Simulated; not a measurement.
Values are calculated unless marked as measured or tabulated.
Isoelectronic series with 55 electrons, all held in the configuration [Xe] 6s1, which need not be the ground one along the series. Code: a radial shooting solver on a logarithmic mesh with Libxc functionals. Model: scalar-relativistic Kohn-Sham, LDA (Slater exchange, Perdew-Wang correlation), spin-unpolarised, spherical densities, finite nucleus; Fermi nuclear charge, rms radius of each element as measured or else 0.836 A^(1/3) + 0.57 fm. Total energies (hartree) and mean radii <r> (bohr):

ion    E (hartree)      6s      5p
Cs      -7780.5387   5.543   2.088
La2+    -8485.8137   3.643   1.771
Pr4+    -9226.4277   2.933   1.558
Pm6+   -10002.7182   2.508   1.400
Eu8+   -10815.0923   2.212   1.276
Tb10+  -11664.1049   1.989   1.175
Ho12+  -12550.1688   1.813   1.091
Tm14+  -13473.9633   1.669   1.019
Lu16+  -14436.0027   1.548  0.9564
Ta18+  -15437.1177   1.444  0.9018
Re20+  -16477.9236   1.355  0.8533
Ir22+  -17559.2085   1.276  0.8100
Au24+  -18681.8210   1.206  0.7710
Tl26+  -19846.6572   1.143  0.7357
Bi28+  -21054.6831   1.087  0.7035
At30+  -22307.0152   1.035  0.6740
Fr32+  -23604.3742  0.9886  0.6469
Ac34+  -24948.8056  0.9455  0.6218
Pa36+  -26341.0270  0.9059  0.5986

Cost: 19 timed runs behind this needed 0.09 to 0.11 s of wall time each (median 0.1 s), on one thread (processor not recorded).
